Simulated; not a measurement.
The same substitution along the group F, Cl, I.

Program: an electronic-structure code. Geometries: PBE0-D4/def2-TZVP. ΔE: electronic, gas phase. CBS: MP2 limit from def2 TZ/QZ plus the TZ coupled-cluster correction, frozen cores. This one scheme is used for every species. DFT in def2-TZVPP. def2 core potentials past Kr. For I outer-core shells are correlated without core-valence functions, which leaves a few kJ/mol of doubt a bond. Each species was taken in one conformer, which may not be the lowest.

| reaction | CCSD(T)/CBS(def2) (kcal/mol) |
| --- | --- |
| `C=C(C)F` + `O=C(O)O` → `COC(=O)O` + `C=CF` | ? |
| `C=C(C)Cl` + `O=C(O)O` → `COC(=O)O` + `C=CCl` | 15.0 |
| `C=C(C)I` + `O=C(O)O` → `COC(=O)O` + `C=CI` | 14.6 |

Fill in the missing values. (Best estimate.)

Computed: `C=C(C)F` + `O=C(O)O` → `COC(=O)O` + `C=CF`: +16.1 kcal/mol.

Largest T1 diagnostic: 0.014, for `O=C(O)O`.

Wall-clock times of runs on species here: PBE0-D4/def2-TZVP vibrational analysis (7 runs), 15 to 53 s each. They ran on 2 to 4 threads of various AMD EPYC, Arm Neoverse and Intel Xeon processors (where recorded). Some shared hosts; development build.
